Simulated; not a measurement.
Reactions of C3H7BSi, SMILES `C=CB1C[SiH2]1`.

Gas-phase electronic energies from the program, PBE0-D4/def2-TZVP geometries. CCSD(T)/CBS adds triple-zeta CCSD(T) − MP2 to the extrapolated MP2 energy (def2 sets, frozen cores). This one scheme is used for every species. DFT in def2-TZVPP. def2 core potentials past Kr. For I, Sn outer-core shells are correlated without core-valence functions, which leaves a few kJ/mol of doubt a bond. Each species was taken in one conformer, which may not be the lowest.

```csv
reaction,ωB97M-V (kcal/mol)
`C=CB1C[SiH2]1` + `BNCO` → `BNCOC=C` + `B1C[SiH2]1`,17.0
`C=CB1C[SiH2]1` → `C#CB[SiH2]C`,-2.8
`C=CB1C[SiH2]1` + `[F][SnH2][I]` → `IB1C[SiH2]1` + `C=[CH][SnH2][F]`,19.7
`C=CB1C[SiH2]1` + HCl → `ClB1C[SiH2]1` + `C=C`,-14.4
`C=CB1C[SiH2]1` + H₂ → `B1C[SiH2]1` + `C=C`,0.8
```

**Question.** Give the CCSD(T)/CBS values in the same order. (Estimate.)

**Answer.** The calculation gave: 18.4, -4.6, 18.4, -13.9, 1.1 kcal/mol.

Largest T1 diagnostic: 0.014, for `B1C[SiH2]1`.

Wall times of runs on species here: CCSD(T)/def2-TZVPP single point (12 runs), 0.1 s to 7.6 min each. They ran on 2 to 4 threads of various AMD EPYC, Arm Neoverse and Intel Xeon processors (where recorded). Some shared hosts; development build.
